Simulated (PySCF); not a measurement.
The aim was a calculation of H5BrN2Si (SMILES N[SiH](N)Br), singlet, geometry from GFN2-xTB with HF/6-31G, IEF-PCM(water) (PySCF).

PySCF was given this input:
```python
from pyscf import gto, scf, solvent

mol = gto.Mole()
mol.atom = '''
    Si   -0.43695340   -0.54684981    0.74017060
    N    -1.49273345   -1.39995346   -0.30144300
    N     0.69508091   -1.69795205    1.30393248
    Br    0.40667576    1.03135245   -0.60051398
    H    -0.94368432    0.17332828    1.89672607
    H    -2.08775118   -0.89245000   -0.93472405
    H    -1.95584916   -2.22233388    0.04365467
    H     1.05288256   -2.39193659    0.66893977
    H     1.40166616   -1.42270781    1.96357792
'''
mol.basis = '6-31g'
mol.verbose = 3
mol.build()

mf = scf.RHF(mol)
mf = mf.PCM()
mf.with_solvent.method = 'IEFPCM-SMD'
mf.with_solvent.eps = 78.3553
mf.kernel()
```

Output, abridged:

```
WARN: PCM is an experimental feature. It is still in testing.
Features and APIs may be changed in the future.

Traceback (most recent call last):
  File "input.py", line 23, in <module>
  File "<string>", line 2, in kernel
  File "site-packages/pyscf/scf/hf.py", line 2099, in scf
  File "site-packages/pyscf/scf/hf.py", line 132, in kernel
  File "site-packages/pyscf/solvent/_attach_solvent.py", line 88, in get_veff
  File "site-packages/pyscf/solvent/ddcosmo.py", line 764, in kernel
  File "site-packages/pyscf/solvent/pcm.py", line 470, in _get_vind
  File "site-packages/pyscf/solvent/pcm.py", line 445, in build
RuntimeError: Unknown implicit solvent model: IEFPCM-SMD
```

Problem. What went wrong, and how is it mended?

Solution. The model's name is misspelt. The run stops with an error: `RuntimeError: Unknown implicit solvent model: IEFPCM-SMD`. Mend: 'IEF-PCM'.
```diff
 mf = mf.PCM()
-mf.with_solvent.method = 'IEFPCM-SMD'
+mf.with_solvent.method = 'IEF-PCM'
 mf.with_solvent.eps = 78.3553
```
The mended run converges to -2972.78619 Eh.
